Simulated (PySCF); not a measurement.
PySCF input:

```python
from pyscf import gto, scf, dft

mol = gto.M(
    atom='''
    Si   -1.16715415    0.12281588    0.09724133
    P     1.13297119   -0.10870010   -0.15156653
    H    -1.67203921   -0.92587735   -0.79830548
    H    -1.37508261    1.51277752   -0.32868322
    H    -1.32102149   -0.13675264    1.54089242
    H     1.72453250   -1.36738446    0.04752699
    H     1.98920092    0.82831611    0.45068846
    ''',
    basis='def2-tzvpd',
    charge=1,
    spin=1,
    verbose=4,
)

mf = dft.UKS(mol, xc='tpss').density_fit(auxbasis='def2-universal-jkfit')
mf.grids.level = 3
mf.conv_tol = 1e-9
mf.max_cycle = 100
mf.max_memory = 1500
mf.kernel()
if not mf.converged:
    mf = mf.newton()
    mf.kernel(mf.make_rdm1())
for _ in range(2):
    mo, _, stable, _ = mf.stability(return_status=True)
    if stable:
        break
    mf.kernel(mf.make_rdm1(mo, mf.mo_occ))
mf.analyze()
```

Task: Predict the final energy.

Result: -633.59403 Eh (TPSS/def2-TZVPD).
